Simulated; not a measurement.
Fr III, 85 electrons, occupied as [Hg] 6p5 (the NIST ground configuration). All-electron calculation, Dirac Kohn-Sham, PBE, spin-unpolarised, spherical densities, point nucleus; open shells fill j = l - 1/2 first. Program: a radial shooting solver on a logarithmic mesh with Libxc functionals.

Unscreened Slater integrals over Kohn-Sham orbitals (hartree). Large and small components are both included.

\begin{tabular}{lr}
integral & value \\ \hline
F0(6p3/2,6p3/2) & 0.40489 \\
F2(6p3/2,6p3/2) & 0.22174 \\
F0(6p3/2,6p1/2) & 0.42644 \\
G2(6p3/2,6p1/2) & 0.22398 \\
F0(6p3/2,6s1/2) & 0.44798 \\
G1(6p3/2,6s1/2) & 0.26729 \\
F0(6p3/2,5d5/2) & 0.49644 \\
F2(6p3/2,5d5/2) & 0.15901 \\
G1(6p3/2,5d5/2) & 0.050059 \\
G3(6p3/2,5d5/2) & 0.046377 \\
F0(6p1/2,6p1/2) & 0.45354 \\
F0(6p1/2,6s1/2) & 0.48144 \\
G1(6p1/2,6s1/2) & 0.32719 \\
F0(6p1/2,5d5/2) & 0.54744 \\
G3(6p1/2,5d5/2) & 0.070417 \\
F0(6s1/2,6s1/2) & 0.51703 \\
F0(6s1/2,5d5/2) & 0.60845 \\
G2(6s1/2,5d5/2) & 0.11799 \\
F0(5d5/2,5d5/2) & 0.85938 \\
F2(5d5/2,5d5/2) & 0.45433 \\
F4(5d5/2,5d5/2) & 0.30721 \\
\end{tabular}

The run behind this needed 0.26 s of wall time on one thread (processor not recorded).
